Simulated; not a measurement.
An input meant for Ag₂F₂ (charge 0, triplet).

```yaml
crystal:
  periodic: [false, false, false]
  atoms:
    - {symbol: Ag, position_ang: [-0.509023, 0.091467, -0.890025]}
    - {symbol: Ag, position_ang: [0.436274, -0.106765, 0.889703]}
    - {symbol: F, position_ang: [-0.159950, -1.150647, -0.027798]}
    - {symbol: F, position_ang: [0.159982, 0.986315, 0.032760]}
basis:
  gaussian: {orbitals: STO-3G}
magnetization: {spin_polarized: true, initial_magnetization: 2}
hamiltonian: {xc: {name: HF}}
```

```sh
$ dft run in.yaml --threads 4 --pin off --events-out ev --progress --plain --max-ram 3916MiB
```

Output, abridged:

```
Functional definition: HF
844 factors; integrals over basis functions are off by at most 9.9e-4 eV
mean field evaluation 1: about -285400.4792 eV, gradient 1.7e1 eV
mean field evaluation 2: about -285400.7908 eV, gradient 1.7e1 eV
mean field evaluation 4: about -285403.7099 eV, gradient 3.0e0 eV
mean field evaluation 8: about -285404.0211 eV, gradient 3.5e-1 eV
mean field evaluation 16: about -285404.2624 eV, gradient 1.5e-2 eV
mean field evaluation 32: about -285399.5186 eV, gradient 2.1e0 eV
mean field evaluation 64: about -285403.8555 eV, gradient 4.8e-1 eV
mean field evaluation 96: about -285402.5163 eV, gradient 7.8e0 eV
mean field evaluation 128: about -285404.0412 eV, gradient 1.0e0 eV
mean field evaluation 160: about -285403.7006 eV, gradient 6.6e-1 eV
mean field evaluation 192: about -285404.0062 eV, gradient 1.4e-1 eV
mean field -285404.28675167 eV, -10488.4140841500 hartree, gradient 1.0e-5 eV, S^2 2.487040; 7 other end points of the search recorded, 0 dependent functions left out
reference -285404.28675167 eV, -10488.4140841500 hartree; 57, 55 occupied and 7, 9 virtual orbitals, 844 factors
Total energy: -285404.28675167 eV, -10488.4140841500 hartree
```

Q: What is wrong with this run?

A: The geometry is squeezed to about two thirds of its size. Self-consistency was reached. The result belongs to that input, not to the species as meant. The charge 0 triplet is spin-contaminated (final ⟨S²⟩ up to 2.49, 2.00 for a pure state).

Run time: the calculation behind this (4 atoms in its input) needed 6 s on 4 threads of Arm Neoverse V2. The host was shared, and the program was a development build.
